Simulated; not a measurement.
An input meant for Cu(acnac)(AsMe3) (C₈H₁₇AsCuNO) (charge 0, singlet).

```yaml
crystal:
  periodic: [false, false, false]
  atoms:
    - {symbol: Cu, position_ang: [-0.633457, 0.187891, 0.047908]}
    - {symbol: O, position_ang: [1.381269, 0.142982, -0.056588]}
    - {symbol: C, position_ang: [2.051546, 1.232670, -0.076657]}
    - {symbol: C, position_ang: [3.561610, 1.068183, -0.148333]}
    - {symbol: C, position_ang: [1.520800, 2.546199, -0.035788]}
    - {symbol: C, position_ang: [0.153085, 2.927056, 0.028064]}
    - {symbol: C, position_ang: [-0.162472, 4.411951, 0.018144]}
    - {symbol: N, position_ang: [-0.869455, 2.073513, 0.073641]}
    - {symbol: H, position_ang: [4.110239, 2.029613, -0.160351]}
    - {symbol: H, position_ang: [3.906889, 0.464615, 0.717841]}
    - {symbol: H, position_ang: [3.825369, 0.489249, -1.058904]}
    - {symbol: H, position_ang: [2.248981, 3.368955, -0.060204]}
    - {symbol: H, position_ang: [0.732012, 5.033484, 0.209815]}
    - {symbol: H, position_ang: [-0.928621, 4.655992, 0.783361]}
    - {symbol: H, position_ang: [-0.577778, 4.710029, -0.968537]}
    - {symbol: H, position_ang: [-1.771787, 2.559856, 0.118982]}
    - {symbol: As, position_ang: [-1.272122, -1.979381, 0.052224]}
    - {symbol: C, position_ang: [-2.314475, -2.715608, -1.445006]}
    - {symbol: C, position_ang: [0.298775, -3.159726, 0.004680]}
    - {symbol: C, position_ang: [-2.250415, -2.757238, 1.571501]}
    - {symbol: H, position_ang: [-2.433782, -3.812536, -1.342883]}
    - {symbol: H, position_ang: [-1.790729, -2.486961, -2.393121]}
    - {symbol: H, position_ang: [-3.310803, -2.233634, -1.468105]}
    - {symbol: H, position_ang: [0.908069, -2.884461, -0.877105]}
    - {symbol: H, position_ang: [0.908402, -2.960489, 0.906622]}
    - {symbol: H, position_ang: [0.014797, -4.229591, -0.038304]}
    - {symbol: H, position_ang: [-1.688020, -2.552583, 2.502888]}
    - {symbol: H, position_ang: [-3.245615, -2.278563, 1.648618]}
    - {symbol: H, position_ang: [-2.372282, -3.851446, 1.445574]}
basis:
  gaussian: {orbitals: def2-SVPD, nuclear_model: gaussian}
hamiltonian: {xc: {name: TPSS}, pseudopotentials: {relativity: none}}
scf: {lower_state_search: full}
output: {forces: true}
```

```sh
$ dft run in.yaml --threads 4 --pin off --events-out ev --progress --plain --max-ram 6963MiB
```

Output, abridged:

```
Error: YAML parse error: error: line 35 column 19: hamiltonian.xc: no functional is named "TPSS"; the names, which are not case-sensitive, are SVWN5, SPW92, PBE, PBE0, PBEsol, revPBE, revPBE0, RPBE, rPW86-PBE, HSE06, wPBEh, LC-wPBE, HISS, HF, BLYP, B3LYP, B3LYP5, BHLYP, CAM-B3LYP, r2SCAN, r2SCANh, r2SCAN0, r2SCAN50, B97, wB97, wB97X, wB97X-V, B97M-V, wB97M-V, B2PLYP, B2GP-PLYP, PBE0-DH, PBE-QIDH
  --> <input>:35:19
   |
33 | basis:
34 |   gaussian: {orbitals: def2-SVPD, nuclear_model: gaussian}
35 | hamiltonian: {xc: {name: TPSS}, pseudopotentials: {relativity: none}}
   |                   ^ hamiltonian.xc: no functional is named "TPSS"; the names, which are not case-sensitive, are SVWN5, SPW92, PBE, PBE0, PBEsol, revPBE, revPBE0, RPBE, rPW86-PBE, HSE06, wPBEh, LC-wPBE, HISS, HF, BLYP, B3LYP, B3LYP5, BHLYP, CAM-B3LYP, r2SCAN, r2SCANh, r2SCAN0, r2SCAN50, B97, wB97, wB97X, wB97X-V, B97M-V, wB97M-V, B2PLYP, B2GP-PLYP, PBE0-DH, PBE-QIDH
36 | scf: {lower_state_search: full}
37 | output: {forces: true}
   |
```

Problem. What is wrong with this run?

Solution. The method's name isn't one that the program takes here. The input was rejected before any iteration.

Run time: the calculation behind this (29 atoms in its input) lasted 0.05 s of wall time on 4 threads of Arm Neoverse V2. The host was shared with other jobs. The program was a development build.
